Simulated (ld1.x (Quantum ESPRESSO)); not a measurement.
PBE ultrasoft dataset for S, non-relativistic all-electron reference.

```
Element                 : sulfur (S)
Generator               : ld1.x (Quantum ESPRESSO) 7.5
Type                    : ultrasoft
Functional              : PBE
Relativity              : non-relativistic
Frozen core             : [Ne]
Valence charge          : 6
Reference configuration : 3s2 3p4
Partial waves           : 3s (bound): rcut 1.00, rcutus 1.05 bohr; 3s channel at -0.7 Ry: rcut 1.00, rcutus 1.05 bohr; 3p (bound): rcut 1.30, rcutus 1.80 bohr; 3p channel at 1.4 Ry: rcut 1.30, rcutus 1.80 bohr; 3d channel at 0.3 Ry: rcut 1.50, rcutus 1.95 bohr
Local potential         : all-electron potential smoothed inside 1.60 bohr (lloc = -2)
Core correction         : Bessel-smoothed model core, default radius (core density twice the valence density)
Augmentation charge     : built from norm-conserving waves at rcut, not smoothed further
```

Question: Is a potential produced?

Answer: No. ld1.x (Quantum ESPRESSO) 7.5 stopped with "run_pseudo: Errors in PS-KS equation": the pseudo-atom solver did not find the valence states with the expected number of nodes, which is the usual sign of a ghost state. Before that it printed "Warning: n=1, l=0 expected 0 nodes, found 1".

The run behind this lasted 1.2 s of wall time on one thread (processor not recorded).
